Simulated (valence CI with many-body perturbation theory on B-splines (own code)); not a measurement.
The numbers below are computed, except where a source is named.
# Basis-set convergence for Hs¹⁰²⁺

Level of theory: configuration interaction combined with many-body perturbation theory (CI+MBPT): four valence electrons over a frozen Dirac-Fock core [He], radial functions for each j: 9 s, 9 p, 8 d, 6 f, 3 g, 1 h, with the one-electron correlation potential Σ1, the two-electron term Σ2, the three-electron term Σ3, Breit, model QED; selected CI, second order for the rest, scaled by the run's own slope (own B-spline code, finite nucleus).

No measured spectrum was set against this ion. As an estimate, large intervals hold to a few tenths of a per cent, small ones and those within an open d or f shell to about a per cent.

The reference run has the lowest level (2s^2 2p1/2^2) J=0 and an ionisation energy of 47310.8 eV. Its largest variational space holds 20000 state functions.

Levels are named by their leading jj configuration (3d3/2^4 stands for four electrons in 3d with j = 3/2), which in mixed levels can hold well under half, so a name can repeat and another be missing. Letters in brackets count levels of one name in rising energy.

Changed runs:
A. basis 6 s, 6 p, 5 d, 3 f, 1 g
B. basis 5 s, 5 p, 4 d, 2 f

Excitation energies of the reference run in eV, and shifts in cm⁻¹:

| Level | Reference | A | B |
| --- | --- | --- | --- |
| (2s^2 2p1/2 2p3/2) J=1 | 9157 | +1363 | +1332 |
| (2s^2 2p1/2 2p3/2) J=2 | 9168 | +1699 | +1980 |
| (2s 2p1/2^2 2p3/2) J=2 | 9710 | +1141 | +396 |
| (2s 2p1/2^2 2p3/2) J=1 | 9866 | +1113 | +582 |
| (2s^2 2p3/2^2) J=2 | 18432 | +2247 | +2160 |
| (2s^2 2p3/2^2) J=0 | 18546 | +1990 | +1992 |
| (2s 2p1/2 2p3/2^2) J=2 [a] | 18845 | +1790 | +834 |
| (2s 2p1/2 2p3/2^2) J=3 | 18884 | +2781 | +2320 |
| (2s 2p1/2 2p3/2^2) J=0 | 19029 | +1385 | +616 |
| (2s 2p1/2 2p3/2^2) J=2 [b] | 19063 | +2465 | +2206 |
| (2s 2p1/2 2p3/2^2) J=1 [a] | 19065 | +2362 | +1813 |
| (2s 2p1/2 2p3/2^2) J=1 [b] | 19071 | +2286 | +1709 |
| Ionisation energy (eV) | 47310.8 | +0.22 | +0.16 |

Cost: 3 timed runs behind this needed 5.1 to 18 s of wall time each, on one thread of Arm Neoverse V1. The hosts were shared with other jobs, which can slow a run.
